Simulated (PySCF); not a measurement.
**SMILES [NH3]->[Os+2]1234(<-[C-]#[O+])(<-[C-]#[O+])<-[cH]5[cH]->1[cH]->2[cH-]->3[cH]->45, [C7H8NO2Os]+: shieldings with and without spin–orbit coupling**

Bonds: Os1-C2, Os1-C3, Os1-C4, Os1-C5, Os1-C6, Os1-C12, Os1-C14, Os1-N16, C2-C3, C2-C6, C3-C4, C4-C5, C5-C6, C12-O13, C14-O15. C2 carries H7; C3 carries H8; C4 carries H9; C5 carries H10; C6 carries H11; N16 carries H17, H18, H19.

Total charge +1.

Method: GIAO shieldings at PBE0/pcSseg-1 (x2c-TZVPall-2c with s functions decontracted on Os), isolated molecule, finite nuclei, structure from PBE0-D3(BJ)/def2-SVP; PySCF 2.14 with density-fitted X2C routines.

Equivalent atoms are averaged.

Isotropic shieldings, spin-free X2C:
```
           atoms  σ (ppm)
             Os1     2635
         O13/O15    -86.6
             N16    292.9
  C2/C3/C4/C5/C6     93.3
         C12/C14    -28.2
H7/H8/H9/H10/H11    25.84
     H17/H18/H19    29.31
```

Q: What does spin–orbit coupling add to each value?

A: 
```csv
atoms,place against the nearest atom past Zn,spin change,"σ, full (ppm)"
Os1,itself,+4005,6639
O13/O15,2 bonds away,-1.4,-88.0
N16,bonded,+58.5,351.5
C2/C3/C4/C5/C6,bonded,+1.5,94.8
C12/C14,bonded,+28.9,0.7
H7/H8/H9/H10/H11,2 bonds away,-0.46,25.37
H17/H18/H19,2 bonds away,-0.61,28.71
```

Spin change: spin–orbit X2C less spin-free X2C; at a heavy nucleus it also holds the spin-dependent field terms, which shield all compounds of the element alike (a few ppm at F already). Among H and C the largest spin change is at C12/C14 (bonded): shielded by 28.9 ppm, so its chemical shift falls against a spin-free estimate.

Q: How much does spin–orbit coupling lower the total energy, and what happens to the HOMO–LUMO gap?

A: With screened-nuclear spin–orbit coupling the energy falls by 389.9 eV, nearly all of it in the cores of the heavy atoms; the gap goes from 5.81 to 5.71 eV.

Timing: of two timed runs behind this (inputs of 19 atoms), the shorter needed 5.1 min of wall time and the longer 21 min, on one thread of Arm Neoverse V1. The hosts were shared, so the times are rough.
